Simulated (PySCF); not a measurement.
C₂H₈BNO, SMILES CNBOC.

The structure is a stationary point at PBE-D3(BJ)/def2-SVP. The structure was generated by enumeration, and PubChem lists no compound with its InChIKey, so it may never have been made. Other conformers were not sampled.

Vertical ionisation energy (IE) and electron affinity (EA) in eV. Rows of orbital energies are one-electron estimates. Where ΔSCF, EOM or ADC give a negative EA the extra electron is unbound and the value depends on the basis.

```tsv
level	IE	EA
−ε(HOMO), −ε(LUMO), M06-2X/def2-TZVP (PySCF)	___	___
−ε(HOMO), −ε(LUMO), PBE/def2-TZVP (PySCF)	5.84	-0.10
```

Question: What belongs in the gaps? (The exact figures need the calculation; the answer reports its results.)

Answer: 
- −ε(HOMO), −ε(LUMO), M06-2X/def2-TZVP (PySCF), IE: 8.59
- −ε(HOMO), −ε(LUMO), M06-2X/def2-TZVP (PySCF), EA: -1.47
